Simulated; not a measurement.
Q: These are the eigenvalues of the occupied orbitals of an atom or ion with whole-number occupations (eV). Method: non-relativistic Kohn-Sham, PBE, spin-polarised, spherical densities, point nucleus; computed with a radial shooting solver on a logarithmic mesh with Libxc functionals.

| orbital | eigenvalue |
|---|---|
| 1s up | -134085.3 |
| 1s down | -134033.2 |
| 2s up | -32272.78 |
| 2s down | -32186.08 |
| 2p up | -31966.13 |

Which element is it, and in what charge state? The configuration may be excited. Open shells, if any, are filled with parallel spins first.

A: Z = 101, mendelevium, charge +95: Md95+ in [He] 2s2 2p2. The list shows which subshells hold electrons but not how many an open one holds; the 1s level, -4927.5 hartree, gives Z - s = 99.3 by -(Z - s)^2/2, which with screening narrows Z to a few neighbours, and the depths of the outer levels then fix element, charge and occupations together.

Timing: the run behind this took 0.05 s of wall time on one thread (processor not recorded).
